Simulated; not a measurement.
Problem. All-electron atom: Sg in [Rn] 5f14 6d4 7s2 (the NIST ground configuration). Method: scalar-relativistic Kohn-Sham, PBE, spin-polarised, spherical densities, finite nucleus; open shells are filled with parallel spins first (spin-orbit coupling, left out, can overturn this in heavy ions); Fermi nuclear charge, rms radius 5.97 fm (estimated from 0.836 A^(1/3) + 0.57 fm); hard spherical wall at 3.5 bohr; computed with a radial shooting solver on a logarithmic mesh with Libxc functionals. Some entries of the table are withheld. Estimate them.

orbital,occ.,eigenvalue (hartree),r(max) (bohr)
1s down,1,-6088.866,0.006076
1s up,1,-6088.866,0.006076
2s up,1,-1206.507,0.03813
2s down,1,-1206.503,0.03813
2p up,3,-940.3562,0.03432
2p down,3,-940.3528,0.03432
3s up,1,-317.6784,0.1094
3s down,1,-317.6774,0.1094
3p up,3,-246.0081,0.1161
3p down,3,-246.0070,0.1161
3d up,5,-197.1979,0.09577
3d down,5,-197.1955,0.09577
4s up,1,-87.26581,0.2424
4s down,1,-87.26295,0.2424
4p up,3,-64.01002,0.2667
4p down,3,-64.00746,0.2667
4d up,5,-45.40854,0.2692
4d down,5,-45.40543,0.2692
4f up,7,-27.34826,0.2283
4f down,7,-27.34537,0.2283
5s up,1,-20.77544,0.4875
5s down,1,-20.76823,0.4875
5p up,3,-13.17897,0.5517
5p down,3,-13.17301,0.5517
5d up,5,-6.61073,0.6104
5d down,5,-6.60518,0.6105
6s up,1,-2.86870,1.001
6s down,1,-2.83325,0.9977
6p up,3,-1.07348,1.231
6p down,3,-1.00292,1.221
5f up,7,-0.61607,0.7042
5f down,7,-0.59791,0.7036
6d up,4,0.29373,(1)
7s up,1,0.31947,2.226
6d down,0,0.39178,(2)
7s down,1,0.41266,2.231
7p up,0,0.99097,2.484
7p down,0,1.06779,2.488
6f up,0,1.38914,2.347
6f down,0,1.48180,2.359
7d up,0,2.03723,2.704
7d down,0,2.10399,2.709

Solution. 
(1) 6d up r(max) (bohr): 1.726
(2) 6d down r(max) (bohr): 1.710

Timing: the calculation behind this took 0.36 s of wall time on one thread (processor not recorded).
